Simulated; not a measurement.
Geometry optimisation, DFT PBE, scalar-relativistic, plane waves, PAW.

input.yaml

```yaml
crystal:
  lattice:
    - [7.398, 0.0, 0.0]
    - [-3.699, 6.406856, 0.0]
    - [0.0, 0.0, 12.0]
  atoms:
    - { symbol: C, position: [0.0, 0.0, 0.0833333] }
    - { symbol: C, position: [0.2222222, 0.1111111, 0.0833333] }
    - { symbol: C, position: [0.0, 0.3333333, 0.0833333] }
    - { symbol: C, position: [0.2222222, 0.4444444, 0.0833333] }
    - { symbol: C, position: [0.0, 0.6666667, 0.0833333] }
    - { symbol: C, position: [0.2222222, 0.7777778, 0.0833333] }
    - { symbol: C, position: [0.3333333, 0.0, 0.0833333] }
    - { symbol: C, position: [0.5555556, 0.1111111, 0.0833333] }
    - { symbol: C, position: [0.3333333, 0.3333333, 0.0833333] }
    - { symbol: C, position: [0.5555556, 0.4444444, 0.0833333] }
    - { symbol: C, position: [0.3333333, 0.6666667, 0.0833333] }
    - { symbol: C, position: [0.5555556, 0.7777778, 0.0833333] }
    - { symbol: C, position: [0.6666667, 0.0, 0.0833333] }
    - { symbol: C, position: [0.8888889, 0.1111111, 0.0833333] }
    - { symbol: C, position: [0.6666667, 0.3333333, 0.0833333] }
    - { symbol: C, position: [0.8888889, 0.4444444, 0.0833333] }
    - { symbol: C, position: [0.6666667, 0.6666667, 0.0833333] }
    - { symbol: C, position: [0.8888889, 0.7777778, 0.0833333] }
    - { symbol: Al, position: [0.3932323, 0.4857728, 0.23] }
    - { symbol: Cl, position: [0.6998069, 0.5507424, 0.255875] }
    - { symbol: Cl, position: [0.3282601, 0.7273699, 0.255875] }
    - { symbol: Cl, position: [0.1516298, 0.1792062, 0.255875] }
basis:
  ecutwfc: 420.0
kpoints:
  mp_grid: { grid: [2, 2, 1] }
hamiltonian:
  xc: pbe
  pseudopotentials: { kind: paw, paw: { folder: soft_1 } }
scf:
  occupations: { method: gaussian, width: 0.02 }
  lower_state_search: "off"
relax:
  f_tol: 0.03
  max_steps: 60
  adjacent_minimum: "off"
output:
  write_density: true
  write_potential: true
  elf: true
  volumetric_format: npy
```

Command:

```bash
$ dft run input.yaml --threads 1 --pin off --max-ram 3072MiB --backend cpu --events-out ev --progress --plain --runs-dir out
```

Problem. Where does it end, and by what steps?

Solution. It converged. Limits of this set-up: slab without dipole correction, no dispersion correction for a molecule that may bind weakly, a typed lattice constant that wasn't relaxed here. After 14 steps the energy has fallen by 9.216 eV; Al19 moved furthest, 1.91 Å. Parted: C4–Al19 (2.10 → 4.06 Å), C9–Al19 (2.02 → 4.03 Å), C10–Al19 (2.24 → 4.32 Å).

| step | energy less start (eV) | largest force component (eV/Å) | accepted |
| --- | --- | --- | --- |
| 0 | 0.0000 | 7.303 | yes |
| 1 | -4.0781 | 4.414 | yes |
| 2 | -6.5021 | 2.125 | yes |
| 3 | -7.7185 | 1.721 | yes |
| 4 | -8.4154 | 1.337 | yes |
| 5 | -8.7327 | 1.014 | yes |
| 6 | -8.8934 | 0.814 | yes |
| 7 | -9.0083 | 0.565 | yes |
| 8 | -9.1014 | 0.271 | yes |
| 9 | -9.1604 | 0.173 | yes |
| 10 | -9.1971 | 0.100 | yes |
| 11 | -9.2048 | 0.178 | yes |
| 12 | -9.2135 | 0.075 | yes |
| 13 | -9.2153 | 0.032 | yes |
| 14 | -9.2158 | 0.013 | yes |

```xyz
22
Lattice="7.3980 0.0000 0.0000 -3.6990 6.4069 0.0000 0.0000 0.0000 12.0000" Properties=species:S:1:pos:R:3
C 0.065 0.081 0.633
C 1.286 0.785 0.635
C -1.182 2.210 0.637
C 0.065 2.931 0.641
C -2.413 4.362 0.634
C -1.182 5.072 0.634
C 2.518 0.075 0.634
C 3.764 0.795 0.634
C 1.287 2.225 0.640
C 2.518 2.937 0.636
C 0.065 4.353 0.636
C 1.286 5.058 0.633
C 4.985 0.090 0.633
C 6.216 0.801 0.634
C 3.765 2.217 0.634
C 4.985 2.922 0.635
C 2.518 4.347 0.633
C 3.764 5.066 0.633
Al 0.857 2.742 4.617
Cl 2.909 3.092 4.654
Cl -0.470 4.345 4.657
Cl 0.134 0.791 4.614
```

Whether the end is a true minimum wasn't checked by a vibrational analysis.

The run took 5 min on 1 thread of Intel(R) Xeon(R) Processor @ 2.50GHz (Skylake/Cascade Lake), with other jobs on the host, peak memory 0.75 GiB.
